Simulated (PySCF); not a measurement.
## Dipole response of Ra (radium, neutral)

[Rn] 6d1 7s1, high-spin 3D determinant (an excited configuration). Calculation: PySCF 2.14, in aug-cc-pVTZ-X2C (10s9p7d4f, 100 functions); the spin-free X2C one-electron Hamiltonian (Gaussian nucleus). Coupled (time-dependent) response in atomic units; α is the mean over directions.

```json
{"method": "B3LYP", "mean α (bohr³)": "520.6", "α xx, yy, zz": "680.0, 680.0, 201.8", "C₆ (like pair)": "6456", "S(−4)": "2347000"}
```

S(−4) is the Cauchy moment in α(ω) = α(0) + S(−4) ω² + …

Spin-orbit coupling is absent.

α(iu) at B3LYP:

```tsv
u (hartree)	α(iu) (bohr³)
0	520.6
0.0500	181.3
0.100	111.8
0.200	53.01
0.300	32.58
0.500	17.90
0.750	11.03
1.00	7.623
1.50	4.330
2.00	2.826
3.00	1.507
5.00	0.6442
```

A single London oscillator, α(iu) = α/(1 + u²/ω²), gives C₆ = (3/4) ω α². Matching the computed C₆ needs ω = 4 × 6456 / (3 × 520.6²) = 0.0318 hartree.

The components differ because the open shell of this determinant is not spherical; for a pure term their mean is the scalar polarisability.

Spin-orbit coupling, absent here, splits the open shell strongly.
